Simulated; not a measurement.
Reactions of ClGeH6NSi, SMILES `N[SiH](Cl)[GeH3]`.

Calculated with an electronic-structure code (gas phase, PBE0-D4/def2-TZVP geometries, no zero-point term in ΔE). CBS: MP2 limit from def2 TZ/QZ plus the TZ coupled-cluster correction, frozen cores. This one scheme is used for every species. For Ge outer-core shells are correlated without core-valence functions, which leaves a few kJ/mol of doubt a bond. Scalar relativity is left out up to krypton. One conformer a species, not always the lowest.

Problem. Order these by ΔE at CCSD(T)/CBS, lowest first. (An estimate is asked.)
A. `N[SiH](Cl)[GeH3]` + CH₃SH → `CS[SiH](N)Cl` + GeH₄
B. `N[SiH](Cl)[GeH3]` + `[NH2][GeH2][OH]` → `[NH2][GeH2][O][SiH](N)Cl` + GeH₄
C. `N[SiH](Cl)[GeH3]` + `BS[SiH3]` → `B[S][GeH3]` + `N[SiH]([SiH3])Cl`
D. `N[SiH](Cl)[GeH3]` + `NC(F)(F)N[SiH3]` → `N[SiH](Cl)N[SiH3]` + `N[C](F)(F)[GeH3]`
E. `N[SiH](Cl)[GeH3]` + H₂ → `Cl[SiH2][GeH3]` + NH₃
F. `N[SiH](Cl)[GeH3]` + H–F → `F[SiH](Cl)[GeH3]` + NH₃
G. `N[SiH](Cl)[GeH3]` → `Cl[SiH2][NH][GeH3]`
H. `N[SiH](Cl)[GeH3]` + H₂ → `N[SiH2][GeH3]` + HCl

Solution. B (-1.34 eV), F (-0.74 eV), A (-0.55 eV), D (-0.32 eV), G (+0.02 eV), C (+0.26 eV), E (+0.43 eV), H (+0.98 eV).

Largest T1 diagnostic: 0.014, for `BS[SiH3]`.

Wall times of runs on species here: PBE0-D4/def2-TZVP vibrational analysis (15 runs), 0.15 s to 3.4 min each. They ran on 2 to 4 threads of various AMD EPYC, Arm Neoverse and Intel Xeon processors (where recorded). Some shared hosts; development build.
